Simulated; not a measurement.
Reactions of Cl3HSn, SMILES `[Cl][SnH]([Cl])[Cl]`.

Gas-phase electronic energies from the program, PBE0-D4/def2-TZVP geometries. CCSD(T)/CBS adds triple-zeta CCSD(T) − MP2 to the extrapolated MP2 energy (def2 sets, frozen cores). This one scheme is used for every species. Open shells (•) are unrestricted, without spin–orbit coupling. def2 core potentials past Kr. For Br, Ge, Sb, Se, Sn outer-core shells are correlated without core-valence functions, which leaves a few kJ/mol of doubt a bond. Scalar relativity is left out up to krypton. Each species was taken in one conformer, which may not be the lowest. Close contacts that the SMILES don't draw, and that count in the energies: Br···B 2.32 Å in `BCBr`.

Problem. Order these by ΔE at CCSD(T)/CBS, lowest first. (An estimate is asked.)
A. `[Cl][SnH]([Cl])[Cl]` + `BCBr` → `B[CH2][SnH]([Cl])[Cl]` + `ClBr`
B. `[Cl][SnH]([Cl])[Cl]` + `[SiH3]C1(Cl)CC1` → `[SiH3][SnH]([Cl])[Cl]` + `ClC1(Cl)CC1`
C. `[Cl][SnH]([Cl])[Cl]` + H–F → `[F][SnH]([Cl])[Cl]` + HCl
D. `[Cl][SnH]([Cl])[Cl]` + `[Cl][GeH2][SeH]` → `[Cl][SnH]([Cl])[SeH]` + `[Cl][GeH2][Cl]`
E. `[Cl][SnH]([Cl])[Cl]` + `C#CCCCC` → `C#[C][Sn]([Cl])([Cl])[Cl]` + `CCCC`
F. `[Cl][SnH]([Cl])[Cl]` + `F[SiH2][SiH3]` → `[SiH3][SnH]([Cl])[Cl]` + `F[SiH2]Cl`
G. `[Cl][SnH]([Cl])[Cl]` + `[SiH3][SbH][SiH3]` → `[Cl][SnH2][Cl]` + `[SiH3][Sb]([SiH3])[Cl]`
H. `[Cl][SnH]([Cl])[Cl]` + `[SiH3]`• → `[Cl][Sn]([Cl])[Cl]`• + SiH₄

Solution. H (-89.3 kJ/mol), F (-63.5 kJ/mol), E (-30.7 kJ/mol), D (-12.2 kJ/mol), G (+27.7 kJ/mol), C (+36.8 kJ/mol), B (+121.2 kJ/mol), A (+153.4 kJ/mol).

Largest T1 diagnostic: 0.015, for `[Cl][Sn]([Cl])[Cl]`•.

Wall-clock times of runs on species here (2 to 16 atoms): PBE0-D4/def2-TZVP relaxation (24 runs), 0.65 to 55 s each on 2 to 4 threads, plus one NVIDIA H100 GPU for one of the runs; PBE0-D4/def2-TZVP vibrational analysis (24 runs), 1.2 s to 4.1 min each on 2 to 4 threads, plus one NVIDIA H100 GPU for one of the runs. They ran on various AMD EPYC and Arm Neoverse processors (where recorded). Some hosts and some GPUs were shared, so the times are rough. The program was a development build.
